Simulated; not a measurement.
Isolated molecules relaxed with PBE0-D4/def2-TZVP; ΔE leaves out vibrations. CCSD(T)/CBS is the MP2 limit (def2-TZVPP, def2-QZVPP) plus CCSD(T) − MP2 in def2-TZVPP, frozen cores. This one scheme is used for every species, atoms too. Functionals use def2-TZVPP. B3LYP here is the variant with VWN-RPA as its local correlation; programs differ in this. Open shells (•) are unrestricted, without spin–orbit coupling. Spin–orbit coupling would lower the free atoms: a little for C, F, S; clearly for Ge. For Ge outer-core shells are correlated without core-valence functions, so the limit isn't a true one: a few kJ/mol of doubt a bond, and 10 to 20 or more in all where bonds break to atoms. Scalar relativity is left out up to krypton. Each species was taken in one conformer, which may not be the lowest.

Consider the atomization: `C[S][GeH]([NH2])[F]` → C• + F• + Ge• + 6 H• + N• + S•.

```tsv
level	ΔE (eV)	difference from CCSD(T)/CBS
PBE-D4	39.61	0.54
r2SCAN-D4	38.97	-0.10
PBE0-D4	38.83	-0.24
B3LYP	38.40	-0.67
HF/def2-TZVPP	27.26	-11.81
MP2/def2-TZVPP	38.55	-0.52
SCS-MP2/def2-TZVPP	38.43	-0.64
MP2/def2-QZVPP	39.19	0.12
HF/CBS(def2)	27.32	-11.75
MP2/CBS(def2)	39.64	0.57
CCSD(T)/CBS	39.07	0
```

Largest T1 diagnostic among the species: 0.011.

From PBE to PBE0 (25 % exact exchange), in def2-TZVPP and without D4, ΔE moves by −0.74 eV: exact exchange takes away binding that semilocal exchange gives to molecules. In def2-TZVPP, CCSD(T) changes the Hartree–Fock value by +10.72 eV (the triples alone add +0.64 eV) and MP2 changes it by +11.29 eV; breaking electron pairs costs correlation energy, which Hartree–Fock lacks.

For atomizations the MP2-based limit and the directly extrapolated one differ by several kJ/mol either way, and by 10 to 25 for some Ge, Se and Sn compounds, so smaller differences from it don't rank the levels.

Wall-clock times of runs on species here (11 atoms): CCSD(T)/def2-TZVPP single point, 3.5 s on one NVIDIA H100 GPU, with 2 threads; MP2/def2-QZVPP single point, 3.6 s on one NVIDIA H100 GPU, with 2 threads; PBE-D4/def2-TZVPP single point, 5 s on 2 threads; PBE0-D4/def2-TZVPP single point, 7.5 s on 2 threads; r2SCAN-D4/def2-TZVPP single point, 8.5 s on 2 threads; PBE0-D4/def2-TZVP relaxation, 27 s on one NVIDIA H100 GPU, with 2 threads. The processor was AMD EPYC 7R13. The hosts and some GPUs were shared with other jobs. The program was a development build.
